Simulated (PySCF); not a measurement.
These 3 structures share the formula C2H6GaN. Method: PBE0-D3(BJ)/def2-SVP geometry optimisation, gas phase (PySCF 2.14.0). One conformer each; no zero-point energy, no entropy. No frequencies were run at this level. Point groups hold within 0.08 Å.

Question: Rank from lowest to highest electronic energy at this level (kcal/mol).
A. `C#[C][GaH2-][NH3+]`
B. `[H][Ga]([H])([H])<-[C-]#[N+]C` (Ga(CNMe)H3)
C. `[GaH3-][N+]#CC`

Answer: C (0.0), A (12.9), B (18.1).

| SMILES | E (Eh) | E rel (kcal/mol) | dipole (D) | point group | A, B, C (MHz) |
| --- | --- | --- | --- | --- | --- |
| CC#[N+][GaH3-] | -2058.63692 | 0.0 | 7.63 | near C3v | 47488, 1360, 1360 |
| C#[C][GaH2-][NH3+] | -2058.61642 | 12.9 | 5.33 | Cs | 7339, 3044, 2250 |
| [H][Ga]([H])([H])<-[C-]#[N+]C | -2058.60805 | 18.1 | 7.58 | C3v | 47615, 1356, 1356 |

Timing: 3 timed runs behind this (PBE0-D3(BJ)/def2-SVP geometry optimisation; inputs of 10 atoms) took 17 to 77 s of wall time each, on one thread of Intel Xeon 6975P-C or Intel Xeon at 2.5 GHz (where recorded). Some hosts were shared with other jobs, which can slow a run.
